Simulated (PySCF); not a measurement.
Lewis adducts of B(Cl)3. Gas-phase values, no solvent. One relaxed conformer stands for each flexible species; it need not be the lowest. Strings in code marks are SMILES.

The charge on the central atom (meta-Löwdin) from two functionals at the same geometries (B3LYP-D3(BJ)/def2-SVP), both in PySCF: PBE-D3(BJ)/def2-TZVP and B3LYP-D3(BJ)/def2-TZVP. B3LYP has the VWN-RPA correlation part, as in Gaussian. 

```
species                                  B3LYP-D3(BJ)/def2-TZVP (e)
---------------------------------------  --------------------------
adduct with NH3 ([B(Cl)3(NH3)])                                0.09
adduct with H2O ([B(Cl)3(H2O)])                                0.15
adduct with O(CH3)2 ([B(Cl)3(O(CH3)2)])                        0.15
adduct with pyridine                                           0.09
```

What does PBE-D3(BJ)/def2-TZVP give for each?


- adduct with NH3 ([B(Cl)3(NH3)]): 0.04
- adduct with H2O ([B(Cl)3(H2O)]): 0.09
- adduct with O(CH3)2 ([B(Cl)3(O(CH3)2)]): 0.09
- adduct with pyridine: 0.03
Over these rows, drawn at random from the members with no instability flagged (it was tested for open shells, ions and some series alone), PBE minus B3LYP-D3(BJ): mean -0.05 e, from -0.06 e to -0.05 e.
